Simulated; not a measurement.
Results of a calculation; reference values are marked as such.
All-electron atom: Fr72+ in [Ne] 3s2 3p3 (the NIST ground configuration). Code: a radial shooting solver on a logarithmic mesh with Libxc functionals. Model: scalar-relativistic Kohn-Sham, PBE, spin-polarised, spherical densities, finite nucleus; open shells are filled with parallel spins first (spin-orbit coupling, left out, can overturn this in heavy ions); Fermi nuclear charge, rms radius 5.6951 fm.

Unscreened Slater integrals over Kohn-Sham orbitals (hartree). They are taken over the spin-up orbitals.

\begin{tabular}{lr}
integral & value \\ \hline
F0(3p,3p) & 6.0124 \\
F2(3p,3p) & 2.9911 \\
F0(3p,3s) & 5.9968 \\
G1(3p,3s) & 3.8908 \\
F0(3p,2p) & 7.9572 \\
F2(3p,2p) & 2.0768 \\
G0(3p,2p) & 0.84052 \\
G2(3p,2p) & 0.93201 \\
F0(3p,2s) & 7.7826 \\
G1(3p,2s) & 0.66619 \\
F0(3s,3s) & 5.9966 \\
F0(3s,2p) & 7.8234 \\
G1(3s,2p) & 0.83722 \\
F0(3s,2s) & 7.7158 \\
G0(3s,2s) & 0.68125 \\
F0(2p,2p) & 16.148 \\
F2(2p,2p) & 7.6065 \\
F0(2p,2s) & 15.251 \\
G1(2p,2s) & 8.8318 \\
F0(2s,2s) & 14.708 \\
\end{tabular}

Derived for the open shells (J is the average intra-shell exchange parameter used in DFT+U). 3p: J = F2/5 = 0.5982 hartree.

Time and hardware: the calculation behind this took 0.11 s of wall time on one thread (processor not recorded).
